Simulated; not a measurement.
The curium ion Cm14+, 82 electrons, occupied as [Xe] 4f14 5d9 5f1 6s2 6p2 (not the ground configuration).

Method: scalar-relativistic Kohn-Sham, PBE, spin-polarised, spherical densities, finite nucleus; open shells are filled with parallel spins first (spin-orbit coupling, left out, can overturn this in heavy ions); Fermi nuclear charge, rms radius 5.8153 fm; computed with a radial shooting solver on a logarithmic mesh with Libxc functionals.

Energy parts (hartree):
part                       energy
total                 -31141.1747
kinetic                37276.7477
electron-nucleus      -78621.5621
Hartree                10702.9347
exchange-correlation    -499.2950

Orbitals (lengths in bohr, moments of r in powers of bohr; r(90%) holds 90 % of the orbital's charge):
orbital	occ.	eigenvalue (hartree)	<r>	<r^2>	r(90%)
1s up	1	-4739.463	0.01280	0.0002317	0.0238
1s down	1	-4739.456	0.01280	0.0002317	0.0238
2s up	1	-909.0228	0.05371	0.003441	0.0841
2s down	1	-909.0098	0.05371	0.003441	0.0841
2p up	3	-745.7149	0.05065	0.003149	0.0830
2p down	3	-745.7013	0.05065	0.003149	0.0830
3s up	1	-240.0690	0.1387	0.02204	0.204
3s down	1	-240.0533	0.1387	0.02204	0.204
3p up	3	-195.1712	0.1439	0.02404	0.215
3p down	3	-195.1543	0.1439	0.02404	0.215
3d up	5	-158.6399	0.1311	0.02009	0.203
3d down	5	-158.6221	0.1311	0.02009	0.203
4s up	1	-69.89474	0.2986	0.1006	0.427
4s down	1	-69.87513	0.2987	0.1006	0.427
4p up	3	-55.22612	0.3233	0.1186	0.466
4p down	3	-55.20773	0.3233	0.1186	0.466
4d up	5	-41.32169	0.3344	0.1285	0.494
4d down	5	-41.30074	0.3343	0.1285	0.493
4f up	7	-26.93249	0.3261	0.1238	0.502
4f down	7	-26.90809	0.3260	0.1236	0.502
5s up	1	-23.10346	0.6066	0.4106	0.852
5s down	1	-23.02476	0.6060	0.4097	0.851
5p up	3	-18.35857	0.6778	0.5141	0.958
5p down	3	-18.26782	0.6768	0.5124	0.956
5d up	5	-13.52280	0.7651	0.6595	1.10
5d down	4	-13.41937	0.7630	0.6559	1.09
5f up	1	-8.80637	0.9176	0.9597	1.35
5f down	0	-8.68438	0.9137	0.9522	1.35
6s up	1	-10.04960	1.160	1.491	1.61
6s down	1	-9.90206	1.160	1.491	1.61
6p up	2	-8.42640	1.304	1.886	1.81
6p down	0	-8.28091	1.309	1.899	1.82

The highest occupied level is 6p up at -229.29 eV. The configuration is held as typed, so some empty levels lie below it. Spin moment in Bohr magnetons: 4.

Run time: the run behind this took 0.32 s (wall time) on one thread (processor not recorded).
